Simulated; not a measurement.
A set of 12 reactions (ligand exchange), with CCSD(T)/CBS values in kJ/mol:

| reaction | ΔE |
| --- | --- |
| `C[CH2][AlH][AlH2]` + `[SiH3]S` → `[AlH2][S][SiH3]` + `C[CH2][AlH2]` | -126.1 |
| `C[SiH](Cl)[SiH2]O` + `BS` → `BS[SiH](C)Cl` + `O[SiH3]` | -65.0 |
| `OB(O)[Se]C(F)(F)F` + `FC(F)(F)[TeH]` → `OB(O)[Te]C(F)(F)F` + `FC(F)(F)[SeH]` | 7.4 |
| `O[SiH2]C[SiH](O)F` + `OC(O)F` → `O[SiH2]OC(O)F` + `C[SiH](O)F` | -89.1 |
| `O[CH]([SiH3])[GeH3]` + `C=N[SiH2]N` → `C=N[SiH2]N[SiH3]` + `O[CH2][GeH3]` | -64.7 |
| `BCI` + `CC(N)=O` → `BNC(C)=O` + `CI` | -85.4 |
| `FC1([SiH3])N[SiH2]1` + `N[SiH](Cl)Cl` → `[SiH3]N[SiH](Cl)Cl` + `FC1N[SiH2]1` | -61.7 |
| `[OH][Mg][F]` + H–F → `[F][Mg][F]` + H₂O | -57.2 |
| `C/C=C\[S][AlH2]` + `C=C=C=N` → `C=C=C=[N][AlH2]` + `C/C=C/S` | 2.9 |
| `C=[C]([GeH3])Br` + `OPO` → `O[P](O)[GeH3]` + `C=CBr` | -8.1 |
| `[NH2][Al]([F])[Br]` + CH₃NH₂ → `C[NH][Al]([F])[Br]` + NH₃ | -0.2 |
| `P[SiH]1CN1` + `N[SiH3]` → `[SiH3]NP` + `C1N[SiH2]1` | 41.5 |

Computed with an electronic-structure code on PBE0-D4/def2-TZVP structures; ΔE is electronic, products minus reactants. CBS: MP2 limit from def2 TZ/QZ plus the TZ coupled-cluster correction, frozen cores. This one scheme is used for every species. Double bonds are as drawn, so ΔE can hold a change between cis and trans. Functionals use def2-TZVPP. B3LYP here is the variant with VWN-RPA as its local correlation; programs differ in this. Elements past krypton have def2 core potentials. For Br, Ge, I, Mg, Se, Te outer-core shells are correlated without core-valence functions, which leaves a few kJ/mol of doubt a bond. Scalar relativity is left out up to krypton. Each species was taken in one conformer, which may not be the lowest. Close contacts that the SMILES don't draw, and that count in the energies: I···B 2.50 Å in `BCI`.

Problem. Give the mean, mean absolute and largest difference (level minus CCSD(T)/CBS, kJ/mol) for: PBE-D4, r2SCAN-D4, ωB97M-V, PBE, r2SCAN, PBE0, B3LYP, HF/def2-TZVPP, SCS-MP2/def2-TZVPP, HF/def2-QZVPP, MP2/def2-QZVPP, SCS-MP2/def2-QZVPP, MP2/CBS(def2), CCSD/CBS(def2). (Best estimate.)

Solution. Computed: 
```json
{"level": "PBE-D4", "mean": "5.0", "mean absolute": "8.8", "largest": "-17.7"}
{"level": "r2SCAN-D4", "mean": "0.7", "mean absolute": "3.7", "largest": "-12.1"}
{"level": "ωB97M-V", "mean": "-1.4", "mean absolute": "2.5", "largest": "-8.4"}
{"level": "PBE", "mean": "4.4", "mean absolute": "9.0", "largest": "-18.3"}
{"level": "r2SCAN", "mean": "0.6", "mean absolute": "4.0", "largest": "-12.2"}
{"level": "PBE0", "mean": "2.9", "mean absolute": "5.6", "largest": "-12.7"}
{"level": "B3LYP", "mean": "-3.7", "mean absolute": "7.0", "largest": "-27.5"}
{"level": "HF/def2-TZVPP", "mean": "-10.2", "mean absolute": "12.7", "largest": "-33.3"}
{"level": "SCS-MP2/def2-TZVPP", "mean": "-3.5", "mean absolute": "5.3", "largest": "-11.2"}
{"level": "HF/def2-QZVPP", "mean": "-11.1", "mean absolute": "13.6", "largest": "-34.2"}
{"level": "MP2/def2-QZVPP", "mean": "-2.0", "mean absolute": "3.9", "largest": "-12.8"}
{"level": "SCS-MP2/def2-QZVPP", "mean": "-3.8", "mean absolute": "5.1", "largest": "-9.6"}
{"level": "MP2/CBS(def2)", "mean": "-1.7", "mean absolute": "3.8", "largest": "-14.7"}
{"level": "CCSD/CBS(def2)", "mean": "-1.3", "mean absolute": "2.0", "largest": "-5.3"}
```

The largest T1 diagnostic in the set is 0.016, for `C=C=C=[N][AlH2]` (customary mark 0.02).

CCSD(T)/CBS is a level of theory with its own doubt, and the functionals carry their triple-zeta basis error, so these figures describe this set and don't rank the functionals.

Wall times of runs on species here (2 to 13 atoms): PBE-D4/def2-TZVPP single point (48 runs), 0.2 to 4.7 s each on 2 to 4 threads, plus one NVIDIA H100 GPU for 3 of the runs; r2SCAN-D4/def2-TZVPP single point (48 runs), 0.45 to 9.5 s each on 2 to 4 threads, plus one NVIDIA H100 GPU for 3 of the runs; wB97M-V/def2-TZVPP single point (48 runs), 0.55 to 23 s each on 2 to 4 threads, plus one NVIDIA H100 GPU for 3 of the runs; CCSD(T)/def2-QZVPP single point (8 runs), 0.75 to 63 s each on 2 to 4 threads; PBE0-D4/def2-TZVP relaxation (48 runs), 0.76 to 83 s each on 2 to 4 threads, plus one NVIDIA H100 GPU for 3 of the runs; PBE0-D4/def2-TZVP vibrational analysis (38 runs), 0.8 s to 4.2 min each on 2 to 4 threads. They ran on various AMD EPYC, Arm Neoverse and Intel Xeon processors (where recorded). Some hosts and some GPUs were shared, so the times are rough. The program was a development build.
